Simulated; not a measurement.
All-electron atom: Sg2+ in [Rn] 5f14 6d3 7s1.

Calculated with a radial shooting solver on a logarithmic mesh with Libxc functionals: scalar-relativistic Kohn-Sham, PBE, spin-unpolarised, spherical densities, point nucleus.

Energy parts (eV):
total: -1102967.11
kinetic: 1412495.48
electron-nucleus: -2896274.82
Hartree: 397539.64
exchange-correlation: -16727.40

Orbitals (lengths in bohr, moments of r in powers of bohr; r(max) is where P^2 peaks):
orbital,occ.,eigenvalue (eV),<1/r>,<r>,<r^4>,r(max)
1s,2,-166553.2,165.8,0.01081,8.657e-08,0.006025
2s,2,-33029.96,39.04,0.04540,0.00001096,0.03796
2p,6,-25616.14,29.09,0.04466,0.00001217,0.03433
3s,2,-8717.163,14.05,0.1180,0.0003880,0.1090
3p,6,-6724.805,11.35,0.1263,0.0005381,0.1161
3d,10,-5396.853,10.31,0.1159,0.0004272,0.09578
4s,2,-2418.114,6.147,0.2524,0.007362,0.2417
4p,6,-1773.207,5.114,0.2796,0.01138,0.2667
4d,10,-1267.117,4.596,0.2887,0.01388,0.2692
4f,14,-775.7410,4.249,0.2762,0.01323,0.2283
5s,2,-600.3072,2.878,0.5046,0.1127,0.4863
5p,6,-390.1058,2.389,0.5795,0.2007,0.5517
5d,10,-211.3821,2.022,0.6617,0.3659,0.6105
6s,2,-109.4217,1.251,1.076,2.376,0.9948
6p,6,-58.2705,0.9541,1.362,6.415,1.217
5f,14,-47.8450,1.522,0.8611,1.428,0.7033
7s,1,-21.8424,0.4748,2.656,89.80,2.375
6d,3,-20.1232,0.6168,2.059,39.79,1.680
7p,0,-13.1928,0.3467,3.587,298.6,3.203

The highest occupied level is 6d at -20.123 eV. The density falls to 0.001 e/bohr^3 at r = 4.08 bohr.

Cost: the run behind this took 0.24 s of wall time on one thread (processor not recorded).
